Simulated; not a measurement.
Values are calculated unless marked as measured or tabulated.
Th4+, 86 electrons, occupied as [Rn] (the NIST ground configuration).

Code: a radial shooting solver on a logarithmic mesh with Libxc functionals. Model: scalar-relativistic Kohn-Sham, PBE, spin-unpolarised, spherical densities, finite nucleus; Fermi nuclear charge, rms radius 5.7848 fm.

Energy parts (eV):
| part | energy |
|---|---|
| total | -719226.19 |
| kinetic | 837419.14 |
| electron-nucleus | -1810078.61 |
| Hartree | 265740.78 |
| exchange-correlation | -12307.49 |

Orbitals (lengths in bohr, moments of r in powers of bohr; <r^-3> diverges for s and p1/2):
1s: occ. 2; eigenvalue (eV) -109943.7; <r^4> 2.202e-07
2s: occ. 2; eigenvalue (eV) -20417.43; <r^4> 0.00003048
2p: occ. 6; eigenvalue (eV) -17104.51; <r^4> 0.00002714; <r^-3> 43280
3s: occ. 2; eigenvalue (eV) -5142.828; <r^4> 0.001077
3p: occ. 6; eigenvalue (eV) -4217.217; <r^4> 0.001264; <r^-3> 10410
3d: occ. 10; eigenvalue (eV) -3383.891; <r^4> 0.0009741; <r^-3> 1179
4s: occ. 2; eigenvalue (eV) -1318.071; <r^4> 0.02208
4p: occ. 6; eigenvalue (eV) -1015.232; <r^4> 0.03037; <r^-3> 2702
4d: occ. 10; eigenvalue (eV) -700.2111; <r^4> 0.03859; <r^-3> 277.6
4f: occ. 14; eigenvalue (eV) -362.9513; <r^4> 0.04680; <r^-3> 61.17
5s: occ. 2; eigenvalue (eV) -316.2069; <r^4> 0.4144
5p: occ. 6; eigenvalue (eV) -223.8617; <r^4> 0.6813; <r^-3> 618.7
5d: occ. 10; eigenvalue (eV) -124.0874; <r^4> 1.441; <r^-3> 51.11
6s: occ. 2; eigenvalue (eV) -78.3430; <r^4> 9.218
6p: occ. 6; eigenvalue (eV) -55.0541; <r^4> 18.96; <r^-3> 111.6

The highest occupied level is 6p at -55.054 eV. The electron density at the nucleus is 5.728e+06 e/bohr^3 (large components only).

The run behind this took 0.11 s of wall time on one thread (processor not recorded).
